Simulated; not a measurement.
Species: the niobium ion Nb+. Configuration: [Kr] 4d4. Calculated with a radial shooting solver on a logarithmic mesh with Libxc functionals: Dirac Kohn-Sham, SOGGA, spin-unpolarised, spherical densities, point nucleus; open shells fill j = l - 1/2 first.

Unscreened Slater integrals over Kohn-Sham orbitals (cm^-1). Large and small components are both included. Empty in this configuration: 4d5/2.

integral          value
F0(4d3/2,4d3/2)   98062
F2(4d3/2,4d3/2)   47524
F0(4d3/2,4p3/2)  116820
F2(4d3/2,4p3/2)   53900
G1(4d3/2,4p3/2)   65459
G3(4d3/2,4p3/2)   39424
F0(4d3/2,4p1/2)  117660
G1(4d3/2,4p1/2)   64423
F0(4d3/2,4s1/2)  120930
G2(4d3/2,4s1/2)   44731
F0(4d3/2,4d5/2)   97513
F2(4d3/2,4d5/2)   47240
G2(4d3/2,4d5/2)   47229
G4(4d3/2,4d5/2)   30261
F0(4p3/2,4p3/2)  150310
F2(4p3/2,4p3/2)   78740
F0(4p3/2,4p1/2)  152120
G2(4p3/2,4p1/2)   79560
F0(4p3/2,4s1/2)  159190
G1(4p3/2,4s1/2)  107010
F0(4p3/2,4d5/2)  115920
F2(4p3/2,4d5/2)   53205
G1(4p3/2,4d5/2)   64354
G3(4p3/2,4d5/2)   38750
F0(4p1/2,4p1/2)  154020
F0(4p1/2,4s1/2)  161400
G1(4p1/2,4s1/2)  109510
F0(4p1/2,4d5/2)  116740
G3(4p1/2,4d5/2)   38097
F0(4s1/2,4s1/2)  170050
F0(4s1/2,4d5/2)  119930
G2(4s1/2,4d5/2)   43775
F0(4d5/2,4d5/2)   96973
F2(4d5/2,4d5/2)   46967
F4(4d5/2,4d5/2)   30086

Time and hardware: the run behind this took 0.12 s on one thread (processor not recorded).
